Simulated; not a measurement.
Reactions of C$_{3}$H$_{7}$B$_{2}$F, SMILES `BC=C(B)CF`.

Calculated with an electronic-structure code (gas phase, PBE0-D4/def2-TZVP geometries, no zero-point term in ΔE). CCSD(T)/CBS adds triple-zeta CCSD(T) − MP2 to the extrapolated MP2 energy (def2 sets, frozen cores). This one scheme is used for every species. Double bonds are as drawn, so ΔE can hold a change between cis and trans. Functionals use def2-TZVPP. B3LYP here is the variant with VWN-RPA as its local correlation; programs differ in this. For As outer-core shells are correlated without core-valence functions, which leaves a few kJ/mol of doubt a bond. Scalar relativity is left out up to krypton. Each species was taken in one conformer, which may not be the lowest. Close contacts that the SMILES don't draw, and that count in the energies: F···B 1.81 Å in `B/C=C(/B)CF`; H···B 1.36 Å in `B[As](C)[SiH3]`.

| reaction | CCSD(T)/CBS(def2) (kJ/mol) |
| --- | --- |
| `B/C=C(/B)CF` + `[CH3][Al]([CH3])[NH2]` → `B[NH][Al]([CH3])[CH3]` + `B/C=C/CF` | ? |
| `B/C=C(/B)CF` + `C[AsH][SiH3]` → `B[As](C)[SiH3]` + `B/C=C/CF` | -16 |
| `B/C=C(/B)CF` + `B[SiH2]O` → `B[SiH](B)O` + `B/C=C/CF` | 47 |
| `B/C=C(/B)CF` → `B/C=C/B` + `[CH]F` | ? |
| `B/C=C(/B)CF` + `[OH][AlH][OH]` → `[OH][AlH][O]CF` + `B/C=C/B` | 43 |
| `B/C=C(/B)CF` → `BBC(F)C=C` | 64 |

Problem. Fill in the missing values. (Best estimate.)

Solution. Computed: `B/C=C(/B)CF` + `[CH3][Al]([CH3])[NH2]` → `B[NH][Al]([CH3])[CH3]` + `B/C=C/CF`: -103.1 kJ/mol; `B/C=C(/B)CF` → `B/C=C/B` + `[CH]F`: +399.0 kJ/mol.

Largest T1 diagnostic: 0.018, for `[CH]F`.

Wall times of runs on species here (3 to 14 atoms): PBE0-D4/def2-TZVPP single point (13 runs), 0.45 to 5.5 s each; PBE0-D4/def2-TZVP relaxation (13 runs), 2.6 to 86 s each; CCSD(T)/def2-TZVPP single point (13 runs), 1.8 s to 5.2 min each; PBE0-D4/def2-TZVP vibrational analysis (8 runs), 5.5 s to 3.1 min each. They ran on 2 to 4 threads of various AMD EPYC, Arm Neoverse and Intel Xeon processors (where recorded). Some hosts were shared, and the program was a development build.
